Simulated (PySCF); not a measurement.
CH7NSi, SMILES CN[SiH3]. Atoms are numbered in the order given.

```xyz
10

Si     1.0831    -0.1819     0.2108
N     -0.4591    -0.0663    -0.5733
C     -1.6660     0.4272     0.0636
H      2.0763    -0.5788    -0.8284
H      1.4292     1.1488     0.7936
H      1.1729    -1.1768     1.3325
H     -0.6353    -0.7004    -1.3466
H     -2.2239    -0.3401     0.6382
H     -2.3613     0.8578    -0.6776
H     -1.4117     1.2363     0.7685
```

Geometry: B3LYP-D3(BJ)/def2-SVP.

Calculation: PySCF with r2SCAN/def2-TZVPD.

Mulliken values depend strongly on the basis, most of all with diffuse functions as here. ESP charges are fitted to the potential on shells at 1.4 to 2.0 van der Waals radii. Atomic charges (e):

| atom | meta-Löwdin | Mulliken | IAO | ESP fit |
|---|---|---|---|---|
| Si1 | 0.61 | 0.20 | 0.76 | 0.25 |
| N2 | -0.58 | -0.22 | -0.69 | -0.51 |
| C3 | -0.23 | -0.63 | … | -0.18 |
| H4 | -0.10 | -0.06 | … | -0.07 |
| H5 | -0.11 | -0.07 | … | -0.04 |
| H6 | -0.14 | -0.06 | … | -0.07 |
| H7 | 0.23 | 0.21 | … | 0.32 |
| H8 | 0.10 | 0.21 | 0.12 | 0.09 |
| H9 | 0.11 | 0.20 | 0.14 | 0.08 |
| H10 | 0.12 | 0.23 | 0.15 | 0.12 |

Task: What belongs in the gaps? (An estimate is asked for; the answer gives what the named calculation found.)

Result: 
- C3, IAO: -0.30
- H4, IAO: -0.13
- H5, IAO: -0.14
- H6, IAO: -0.17
- H7, IAO: 0.27
